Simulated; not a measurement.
Compare A (`[OH][Al]1[CH2][CH2]1`) with its isomer B (`C=C[O][AlH2]`).

Computed with an electronic-structure code on PBE0-D4/def2-TZVP structures; ΔE is electronic, products minus reactants. CCSD(T)/CBS adds triple-zeta CCSD(T) − MP2 to the extrapolated MP2 energy (def2 sets, frozen cores). DFT in def2-TZVPP. One conformer a species, not always the lowest.

Which isomer does CCSD(T)/CBS put lower? Give the gap. (Best estimate.)

Computed: B, by 21.3 kJ/mol.

Give E(B) − E(A) in kJ/mol with r2SCAN-D4, HF/def2-TZVPP, ωB97M-V, CCSD/def2-TZVPP, PBE-D4, PBE0-D4, CCSD(T)/def2-TZVPP. (An estimate is asked.)

The program gave: r2SCAN-D4 -19.9, HF/def2-TZVPP -71.0, ωB97M-V -23.1, CCSD/def2-TZVPP -27.9, PBE-D4 -18.5, PBE0-D4 -16.7, CCSD(T)/def2-TZVPP -25.3. None reverses the order clearly.

Does the order hold for the free energy at 298.15 K (harmonic terms from PBE0-D4)? (Estimate.)

Computed: Yes: G(B) − G(A) = -35.8 kJ/mol, for one conformer each.

Largest T1 diagnostic: 0.013.

Leaving LDA and LC-ωPBE aside and taking each functional with its dispersion term where it has one, the values, not all of them listed here, spread over 32.8 kJ/mol, from BLYP-D4 to PBE-QIDH. LDA lies +9.2 kJ/mol from PBE without D4. At CCSD(T), def2-SVP lies −32.4 kJ/mol from the extrapolated value and def2-TZVPP −4.0 kJ/mol.

Wall-clock times of runs on species here (9 atoms): BLYP-D4/def2-TZVPP single point (2 runs), 1.1 to 2.3 s each; PBE0-D4/def2-TZVP vibrational analysis (2 runs), 52 s to 2.1 min each. They ran on 2 threads of AMD EPYC 9R45 or Arm Neoverse V1. The hosts were shared with other jobs. The program was a development build.
